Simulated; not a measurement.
Basis sets compared for trans-[FeBr2(acac)2]- (C10H14Br2FeO4⁻). Charge -1, multiplicity 6. Geometry PBE-D4/def2-SVP. The program on 2 threads of AMD EPYC 7R13 on a shared host and a share (18 GiB) of an NVIDIA H100 80GB HBM3; times are rough, and most runs start from earlier orbitals.

```xyz
31

Br    0.197    2.479    0.086
Br   -0.172   -2.551   -0.073
C    -2.386    0.088    1.818
C    -3.897    0.200    1.951
C    -1.598   -0.005    2.992
C    -0.185   -0.112    3.004
C     0.535   -0.205    4.339
C     2.392   -0.103   -1.827
C     3.903   -0.179   -1.972
C     1.596    0.018   -2.993
C     0.180    0.097   -2.994
C    -0.550    0.222   -4.322
Fe    0.009   -0.038    0.005
O    -1.949    0.088    0.627
O     0.567   -0.139    1.982
O     1.961   -0.155   -0.635
O    -0.566    0.074   -1.969
H    -4.244    0.191    3.002
H    -4.232    1.137    1.460
H    -4.370   -0.637    1.399
H    -2.119    0.007    3.960
H    -0.150   -0.173    5.208
H     1.265    0.627    4.414
H     1.121   -1.147    4.367
H     4.243   -0.146   -3.025
H     4.361    0.662   -1.412
H     4.264   -1.114   -1.497
H     2.111    0.049   -3.964
H     0.130    0.234   -5.195
H    -1.154    1.152   -4.312
H    -1.264   -0.621   -4.422
```

Single mean-field runs in def2-TZVP are fitted with def2-universal-jkfit. Another isomer (sextet) lies 0.04 eV lower at PBE-D4/def2-SVP; other spin states weren't run for this one.

| level | functions | energy (Eh) | HOMO (eV) | LUMO (eV) | wall time |
| --- | --- | --- | --- | --- | --- |
| PBE-D4/def2-SVP | 361 | -7099.6173 | -1.12 | -0.38 | 4.7 s |
| PBE0-D4/def2-SVP | 361 | -7099.8370 | -2.73 | 0.68 | 5.5 s |

(1) Estimate the rows for PBE-D4/def2-TZVP (with forces), PBE0-D4/def2-TZVP.

## Answers

(1) 
```csv
level,functions,energy (Eh),HOMO (eV),LUMO (eV),wall time
PBE-D4/def2-TZVP (with forces),659,-7101.1856,-1.43,-0.73,7 s
PBE0-D4/def2-TZVP,659,-7101.3927,-3.02,0.46,9.5 s
```
